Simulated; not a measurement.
Consider the ligand exchange at a B–C bond: `CBCNC` + `N[SiH](O)F` → `CBO[SiH](N)F` + `CNC`.

Calculated with an electronic-structure code (gas phase, PBE0-D4/def2-TZVP geometries, no zero-point term in ΔE). CCSD(T)/CBS is the MP2 limit (def2-TZVPP, def2-QZVPP) plus CCSD(T) − MP2 in def2-TZVPP, frozen cores. This one scheme is used for every species. DFT in def2-TZVPP. Each species was taken in one conformer, which may not be the lowest.

`CBCNC`:

Cartesian coordinates in Å:
```
C 1.411 0.040 -1.340
B 1.365 0.306 0.191
C 0.069 0.639 0.998
N -1.195 0.541 0.292
C -1.613 -0.828 0.090
H 1.617 -1.031 -1.484
H 0.482 0.279 -1.862
H 2.251 0.552 -1.819
H 2.389 0.290 0.823
H 0.076 0.094 1.963
H 0.237 1.690 1.290
H -1.915 1.035 0.802
H -1.667 -1.419 1.021
H -2.595 -0.852 -0.386
H -0.912 -1.336 -0.578
```

`N[SiH](O)F`:

Z-matrix (Å, degrees):
```
Si
O 1 1.629
F 1 1.596 2 112.6
N 1 1.699 2 110.7 3 116.3
H 1 1.474 2 104.5 3 -115.6
H 2 0.959 1 117.0 3 -71.5
H 4 1.007 1 120.5 2 -153.1
H 4 1.006 1 121.6 2 56.5
```

`CBO[SiH](N)F`:

```xyz
13

C    -0.230   -2.388   -0.807
B     0.306   -1.236    0.095
O    -0.213    0.015    0.000
Si    0.083    1.400    0.823
N    -0.025    2.654   -0.302
F    -1.014    1.465    1.980
H    -0.601   -3.208   -0.181
H    -1.024   -2.080   -1.489
H     0.590   -2.822   -1.390
H     1.192   -1.429    0.893
H     1.389    1.413    1.507
H     0.229    3.599   -0.067
H    -0.682    2.616   -1.063
```

`CNC`:

```xyz
10

C    -1.001   -0.379   -0.562
N    -0.108   -0.405    0.573
C     1.099    0.358    0.353
H    -1.920   -0.920   -0.326
H    -0.528   -0.884   -1.409
H    -1.273    0.638   -0.896
H    -0.586   -0.061    1.395
H     1.684   -0.109   -0.445
H     1.713    0.354    1.256
H     0.920    1.407    0.060
```

```json
{"level": "ωB97M-V", "ΔE (kJ/mol)": "-135.1"}
{"level": "PBE", "ΔE (kJ/mol)": "-132.9"}
{"level": "r2SCAN", "ΔE (kJ/mol)": "-136.2"}
{"level": "CCSD/CBS(def2)", "ΔE (kJ/mol)": "-136.8"}
```

What does CCSD(T)/CBS give? (An estimate is asked.)

Computed: -135.4 kJ/mol. The listed levels differ from it by 0.3, 2.5, -0.8, -1.4 kJ/mol.

Largest T1 diagnostic among the species: 0.012.

The D4 term adds +4.1 kJ/mol with B3LYP and +2.2 kJ/mol with PBE0; it sums over pairs of atoms, weighted by their polarisabilities, and B3LYP, whose exchange is more repulsive, gets the larger term. In def2-TZVPP, CCSD(T) changes the Hartree–Fock value by +17.3 kJ/mol (the triples alone add +1.4 kJ/mol) and MP2 changes it by +18.4 kJ/mol.

CCSD(T)/CBS has its own doubt, a few kJ/mol and more with outer-core shells, so smaller differences from it don't rank the levels.

B3LYP here is the variant with VWN-RPA as its local correlation; programs differ in this.

Wall-clock times of runs on species here (8 to 15 atoms): PBE0-D4/def2-TZVPP single point (4 runs), 1.8 to 3.2 s each on 2 to 4 threads, plus one NVIDIA H100 GPU for one of the runs; wB97M-V/def2-TZVPP single point (4 runs), 3.1 to 13 s each on 2 to 4 threads, plus one NVIDIA H100 GPU for one of the runs; MP2/def2-QZVPP single point (3 runs), 3.9 to 34 s each on 2 to 4 threads, plus one NVIDIA H100 GPU for one of the runs; CCSD(T)/def2-QZVPP single point, 13 s on one NVIDIA H100 GPU, with 2 threads; PBE0-D4/def2-TZVP relaxation (4 runs), 12 to 39 s each on 2 to 4 threads, plus one NVIDIA H100 GPU for one of the runs; PBE0-D4/def2-TZVP vibrational analysis (3 runs), 67 s to 3.5 min each on 2 to 4 threads. They ran on AMD EPYC 7R13 or Arm Neoverse V1 (where recorded). Some hosts and some GPUs were shared, so the times are rough. The program was a development build.
